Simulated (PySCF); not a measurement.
Bonds: Sb1-Si4 2.583 Å. Sb1 carries H2, H3; Si4 carries H5, H6, H7.

Geometry: PBE0-D3(BJ)/def2-SVP; GIAO shifts from PySCF 2.14, gas phase, scalar relativity only through the core potential, averaged over equivalent atoms.

At B3LYP/pcSseg-1 (def2-TZVP on Sb) (99 basis functions, 3.9 s wall time on 1 thread of an Arm Neoverse V2, shared host):
| atoms | δ (ppm) |
| --- | --- |
| H5/H6/H7 | 3.91 |
| H2/H3 | 2.92 |
| Si4 | -88.3 |

Chemical shifts δ = σref − σ; ¹H (σ = 31.38 ppm) and ²⁹Si (σ = 337.86 ppm) vs TMS, all at this level.

Task: What do these become at PBE0/pcSseg-1 (def2-TZVP on Sb)?

Result: 
```tsv
atoms	δ at PBE0/pcSseg-1 (def2-TZVP on Sb)	change
H5/H6/H7	3.98	+0.07
H2/H3	3.02	+0.10
Si4	-89.8	-1.5
```

Chemical shifts δ = σref − σ; ¹H (σref 31.27), ²⁹Si (σref 351.99) against TMS, all at this level.

The largest change is at Si4 (silicon bonded to Sb, 3 H). Cost: 99 basis functions, 6 s wall time on 1 thread of an Arm Neoverse V2, shared host.

Sb is described by an effective core potential, so it has no shielding of its own here; spin–orbit effects on the atoms bonded to it, which can be large, are absent, and the values of these neighbours are rough.
